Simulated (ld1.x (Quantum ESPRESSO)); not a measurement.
## Building the ultrasoft potential for samarium (Sm) (Wu–Cohen, scalar-relativistic).

ld1.x (Quantum ESPRESSO) 7.5 was run on this input:

```
&input
   title='Sm', zed=62., rel=1, dft='WC', iswitch=3,
   config='[Xe] 4f5 5d1 6s2 6p0',
   nld=4, rlderiv=2.65, eminld=-5.0, emaxld=5.0, deld=0.02
 /
 &inputp
   pseudotype=3, tm=.true., lloc=-2, rcloc=2.30,
   nlcc=.false.,
   which_augfun='PSQ', rmatch_augfun_nc=.true.,
   file_pseudopw='Sm.UPF', file_wfcaegen='ae.wfc', file_wfcncgen='nc.wfc', file_beta='beta', file_chi='chi', file_wfcusgen='us.wfc'
 /
8
5S  1  0   2.00   0.00  1.85  2.05  0.0
6S  2  0   2.00   0.00  1.85  2.05  0.0
5P  2  1   6.00   0.00  2.15  2.45  0.0
6P  3  1   0.00   0.00  2.15  2.45  0.0
5D  3  2   1.00   0.00  1.95  2.40  0.0
5D  3  2   0.00   0.65  1.95  2.40  0.0
4F  4  3   5.00   0.00  1.60  1.70  0.0
4F  4  3   0.00   0.60  1.60  1.70  0.0
 &test
   configts(1)='4f5 5s2 5p6 5d1 6s2 6p0'
 /
```

Command:

```bash
ld1.x < Sm.in > Sm.out
```

Output (shortened: banner, matrices, multipoles, cross overlaps and the repeated all-electron block are left out):

```
Program LD1 v.7.5
     --------------------------- All-electron run ----------------------------

     Sm
     scalar relativistic calculation

     atomic number is 62.00
     dft =WC   lsd =0 sic =0 latt =0  beta=0.20 tr2=1.0E-14
     Exchange-correlation= WC
                           (   1   4  11   4   0   0   0)
     mesh =1259 r(mesh) =  99.27220 a.u. xmin = -7.00 dx = 0.01250
     1 Ry =  13.60569312 eV, c = 137.03599908

     n l     nl                  e(Ry)          e(Ha)          e(eV)
     1 0     1S 1( 2.00)     -3431.0233     -1715.5116    -46681.4495
     2 0     2S 1( 2.00)      -561.0693      -280.5347     -7633.7367
     2 1     2P 1( 6.00)      -500.5934      -250.2967     -6810.9197
     3 0     3S 1( 2.00)      -123.3599       -61.6799     -1678.3966
     3 1     3P 1( 6.00)      -104.4554       -52.2277     -1421.1887
     4 0     4S 1( 2.00)       -24.9099       -12.4550      -338.9168
     4 1     4P 1( 6.00)       -18.6858        -9.3429      -254.2331
     3 2     3D 1(10.00)       -78.8401       -39.4201     -1072.6745
     5 0     5S 1( 2.00)        -3.4339        -1.7170       -46.7212
     5 1     5P 1( 6.00)        -1.9099        -0.9549       -25.9849
     4 2     4D 1(10.00)        -9.9496        -4.9748      -135.3718
     4 3     4F 1( 5.00)        -0.5864        -0.2932        -7.9784
     5 2     5D 1( 1.00)        -0.2028        -0.1014        -2.7586
     6 0     6S 1( 2.00)        -0.2959        -0.1479        -4.0259
     6 1     6P 1( 0.00)        -0.0959        -0.0480        -1.3050

     final scf error:  9.8E-15 reached in  29 iterations

     Etot =  -20852.356378 Ry,  -10426.178189 Ha, -283710.761765 eV

     Ekin =   22291.325035 Ry,   11145.662518 Ha,  303288.927734 eV
     Encl =  -50740.512181 Ry,  -25370.256091 Ha, -690359.837644 eV
     Eh   =    8064.783228 Ry,    4032.391614 Ha,  109726.965699 eV
     Exc  =    -467.952459 Ry,    -233.976230 Ha,   -6366.817554 eV

     normalization and overlap integrals

     s(1S/1S) =  1.000000  <r> =   0.0227  <r2> =    0.0007  r(max) =   0.0144
     s(2S/2S) =  1.000000  <r> =   0.0970  <r2> =    0.0111  r(max) =   0.0819
     s(2P/2P) =  1.000000  <r> =   0.0855  <r2> =    0.0089  r(max) =   0.0662
     s(3S/3S) =  1.000000  <r> =   0.2550  <r2> =    0.0743  r(max) =   0.2341
     s(3P/3P) =  1.000000  <r> =   0.2534  <r2> =    0.0744  r(max) =   0.2283
     s(4S/4S) =  1.000000  <r> =   0.5784  <r2> =    0.3775  r(max) =   0.5408
     s(4P/4P) =  1.000000  <r> =   0.6120  <r2> =    0.4259  r(max) =   0.5615
     s(3D/3D) =  1.000000  <r> =   0.2310  <r2> =    0.0628  r(max) =   0.1869
     s(5S/5S) =  1.000000  <r> =   1.3867  <r2> =    2.1624  r(max) =   1.2497
     s(5P/5P) =  1.000000  <r> =   1.6190  <r2> =    2.9779  r(max) =   1.4160
     s(4D/4D) =  1.000000  <r> =   0.6676  <r2> =    0.5169  r(max) =   0.5830
     s(4F/4F) =  1.000000  <r> =   0.9248  <r2> =    1.1280  r(max) =   0.6052
     s(5D/5D) =  1.000000  <r> =   2.8525  <r2> =    9.9835  r(max) =   2.0095
     s(6S/6S) =  1.000000  <r> =   4.0652  <r2> =   18.7379  r(max) =   3.4829
     s(6P/6P) =  1.000000  <r> =   5.6540  <r2> =   36.9419  r(max) =   4.5853

     ------------------------ End of All-electron run ------------------------

     --------------------- Generating US pseudopotential ---------------------

      Generating local potential from pseudized AE potential:
      Matching radius rcloc =   2.3000
      Enforcing V''(0)=0 (lloc=-2)

      Local pseudo, rcloc= 2.277 Estimated cut-off energy=     6.14 Ry
      Wfc-us  5S rcutus= 2.060  Estimated cut-off energy=    12.75 Ry
      Wfc-us  6S rcutus= 2.060  Estimated cut-off energy=    25.05 Ry
      Wfc-us  5P rcutus= 2.454  Estimated cut-off energy=    14.10 Ry
      Wfc-us  6P rcutus= 2.454  Estimated cut-off energy=    25.72 Ry
      Wfc-us  5D rcutus= 2.394  Estimated cut-off energy=    19.67 Ry
      Wfc-us  5D rcutus= 2.394  Estimated cut-off energy=    22.52 Ry
      Wfc-us  4F rcutus= 1.687  Estimated cut-off energy=    56.37 Ry
      Wfc-us  4F rcutus= 1.687  Estimated cut-off energy=    93.80 Ry

     Q pseudized with Bessel functions
     Expected ecutrho=     237.1364 due to l1=  3   l2=  3

     ------------------- End of pseudopotential generation -------------------

     Computing logarithmic derivative in   2.66215
     Computing logarithmic derivative in   2.66215
     Computing the partial wave expansion
     R is outside the sphere for l=    0 j= 0.00
     R is outside the sphere for l=    0 j= 0.00
     R is outside the sphere for l=    1 j= 0.00
     R is outside the sphere for l=    1 j= 0.00
     R is outside the sphere for l=    2 j= 0.00
     R is outside the sphere for l=    2 j= 0.00
     R is outside the sphere for l=    3 j= 0.00
     R is outside the sphere for l=    3 j= 0.00

     ---------------------- Testing the pseudopotential ----------------------

     Sm
     scalar relativistic calculation

     atomic number is 62.00   valence charge is 16.00
     dft =WC   lsd =0 sic =0 latt =0  beta=0.20 tr2=1.0E-14
     mesh =1259 r(mesh) =  99.27220 xmin = -7.00 dx = 0.01250

     n l     nl             e AE (Ry)        e PS (Ry)    De AE-PS (Ry)
     4 3     4F   1( 5.00)       -0.58640       -0.58632       -0.00008
     1 0     5S   1( 2.00)       -3.43395       -3.43391       -0.00004
     2 1     5P   1( 6.00)       -1.90986       -1.90982       -0.00003
     3 2     5D   1( 1.00)       -0.20275       -0.20274       -0.00001
     2 0     6S   1( 2.00)       -0.29590       -0.29589       -0.00001
     3 1     6P   1( 0.00)       -0.09592       -0.09591       -0.00000

     eps = 4.4E-15  iter =  6

     Etot =  -20852.356378 Ry,  -10426.178189 Ha, -283710.761765 eV
     Etotps =  -161.617707 Ry,     -80.808853 Ha,   -2198.920922 eV

     Ekin =      38.127070 Ry,      19.063535 Ha,     518.745208 eV
     Encl =    -318.841491 Ry,    -159.420745 Ha,   -4338.059480 eV
     Ehrt =     145.010834 Ry,      72.505417 Ha,    1972.972906 eV
     Ecxc =     -17.672320 Ry,      -8.836160 Ha,    -240.444163 eV
     Epseu=      -8.241799 Ry,      -4.120900 Ha,    -112.135393 eV

     ---------------------- End of pseudopotential test ----------------------
```

Generation and configuration tests took about 2 s on one core of a shared server CPU.

Transferability test of the new file with ld1.x, input:

```
&input
   title='Sm', zed=62., rel=1, dft='WC', iswitch=2,
   config='[Xe] 4f5 5d1 6s2 6p0'
 /
 &test
   file_pseudo='Sm.UPF', nconf=8,
   configts(1)='4f5 5s2 5p6 5d1 6s2 6p0',
   configts(2)='4f6 5s2 5p6 5d0 6s2 6p0',
   configts(3)='4f6 5s2 5p6 5d0 6s1 6p0',
   configts(4)='4f6 5s2 5p6 5d0 6s0 6p0',
   configts(5)='4f6 5s2 5p5 5d0 6s2 6p0',
   configts(6)='4f7 5s2 5p6 5d0 6s0 6p0',
   configts(7)='4f6 5s2 5p6 5d1 6s1 6p0',
   configts(8)='4f6 5s2 5p6 5d0 6s0 6p2'
 /
```

```bash
ld1.x < Sm.test.in > Sm.test.out
```

Pseudopotential blocks of its output, shortened (energy terms left out):

```
     ---------------------- Testing the pseudopotential ----------------------

     n l     nl             e AE (Ry)        e PS (Ry)    De AE-PS (Ry)
     4 3     4F   1( 5.00)       -0.58640       -0.58632       -0.00008
     1 0     5S   1( 2.00)       -3.43395       -3.43391       -0.00004
     2 1     5P   1( 6.00)       -1.90986       -1.90982       -0.00003
     3 2     5D   1( 1.00)       -0.20275       -0.20274       -0.00001
     2 0     6S   1( 2.00)       -0.29590       -0.29589       -0.00001
     3 1     6P   1( 0.00)       -0.09592       -0.09591       -0.00000

     eps = 4.4E-15  iter =  6

     Etot =  -20852.356378 Ry,  -10426.178189 Ha, -283710.761765 eV
     Etotps =  -161.617707 Ry,     -80.808853 Ha,   -2198.920922 eV

     ---------------------- End of pseudopotential test ----------------------
```

The test run then stopped with an error in chargeps: “negative rho”.
